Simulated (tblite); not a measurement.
Torsional barriers computed with GFN2-xTB (tblite), climbing-image nudged elastic band, gas phase; electronic energies of the top image counted from the start geometry. The bands met a force threshold of 0.05 eV/Å; their tops weren't refined or checked by frequencies and can lie a kcal/mol or more above the method's true saddle points. Atom numbers follow the mapped SMILES.

Task: Rank the forward barriers of these bands, lowest first.
A. `[CH2:1]=[C:2]([CH3:3])[O:4][CH3:5]`: C3–C2–O4–C5 from 180° to 0°
B. `[CH2:1]=[CH:2][O:3][CH2:4][CH3:5]`: C5–C4–O3–C2 from 180° to -79°
C. `[CH3:1][C@H:2]([Br:3])[CH:4]1[CH2:5][O:6][CH2:7]1`: C1–C2–C4–C5 from -173° to -52°

Result: B (2.1 kcal/mol), C (4.5 kcal/mol), A (5.9 kcal/mol).

| SMILES | ends of the turned bond | barrier (kcal/mol) | end above start (kcal/mol) | dihedral at top (°) | bond at start (Å) | bond at top (Å) | Eyring rate at 298 K (s⁻¹) |
| --- | --- | --- | --- | --- | --- | --- | --- |
| C=COCC | sp3 carbon bound to oxygen / ether oxygen | 2.1 | 0.0 | -126 | 1.415 | 1.418 | 2 × 10^11 |
| C[C@H](Br)C1COC1 | sp3 C–Br carbon / four-membered-ring carbon | 4.5 | 1.8 | -115 | 1.513 | 1.530 | 3 × 10^9 |
| C=C(C)OC | vinylic carbon bearing oxygen / ether oxygen | 5.9 | 2.9 | -88 | 1.366 | 1.388 | 3 × 10^8 |

Rates take the electronic barrier for the free energy of activation. GFN2-xTB barriers can miss by several kcal/mol, and conformer orders can be wrong, so the ranking may change at better levels.

Run times: 3 timed runs behind this (inputs of 13 to 16 atoms) took 1.8 to 3.6 s of wall time each, on one thread of Intel Xeon Platinum 8488C (where recorded). Some hosts were shared with other jobs, which can slow a run.
